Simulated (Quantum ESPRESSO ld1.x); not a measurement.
Values are calculated unless marked as measured or tabulated.
U4+, 88 electrons, occupied as [Xe] 4f14 5d10 5f2 6s1 6p6 6d1 (not the ground configuration). Code: ld1.x of Quantum ESPRESSO 7.5. Model: Dirac Kohn-Sham, PBEsol, spin-unpolarised, spherical densities, point nucleus; open shells fill j = l - 1/2 first.

Radial electron density D(r) = 4 pi r^2 rho(r):

| r (bohr) | D(r) (e/bohr) |
|---|---|
| 0.0007453 | 15.79 |
| 0.0008746 | 19.54 |
| 0.001026 | 24.08 |
| 0.001204 | 29.52 |
| 0.001402 | 35.64 |
| 0.001645 | 43.18 |
| 0.001931 | 51.90 |
| 0.002266 | 61.81 |
| 0.002638 | 72.26 |
| 0.003096 | 84.15 |
| 0.003633 | 96.59 |
| 0.004229 | 108.4 |
| 0.004963 | 120.2 |
| 0.005824 | 130.3 |
| 0.006834 | 137.9 |
| 0.007956 | 142.0 |
| 0.009337 | 142.5 |
| 0.01096 | 139.4 |
| 0.01286 | 133.9 |
| 0.01497 | 128.4 |
| 0.01757 | 125.1 |
| 0.02061 | 127.2 |
| 0.02419 | 136.2 |
| 0.02816 | 150.0 |
| 0.03305 | 165.8 |
| 0.03878 | 176.5 |
| 0.04515 | 177.0 |
| 0.05298 | 166.7 |
| 0.06218 | 151.9 |
| 0.07296 | 143.7 |
| 0.08494 | 148.8 |
| 0.09968 | 163.7 |
| 0.117 | 172.8 |
| 0.1373 | 162.2 |
| 0.1598 | 136.1 |
| 0.1875 | 111.4 |
| 0.2201 | 107.2 |
| 0.2562 | 118.4 |
| 0.3007 | 124.0 |
| 0.3528 | 107.9 |
| 0.414 | 77.79 |
| 0.482 | 53.91 |
| 0.5656 | 42.50 |
| 0.6638 | 38.89 |
| 0.779 | 33.74 |
| 0.9068 | 25.73 |
| 1.064 | 17.69 |
| 1.249 | 12.63 |
| 1.466 | 9.786 |
| 1.706 | 7.511 |
| 2.002 | 4.953 |
| 2.35 | 2.671 |
| 2.735 | 1.210 |
| 3.21 | 0.4250 |
| 3.767 | 0.1207 |
| 4.42 | 0.02714 |
| 5.146 | 0.005017 |
| 6.039 | 0.0005899 |

D(r) has 4 maxima, at r = 0.00883, 0.0420, 0.118, 0.291 bohr, and minima at 0.0180, 0.0741, 0.208 bohr, inside which lie 2.06, 10.89, 30.10 electrons.

Cost: the calculation behind this took 2.1 s (wall time) on one thread (processor not recorded).
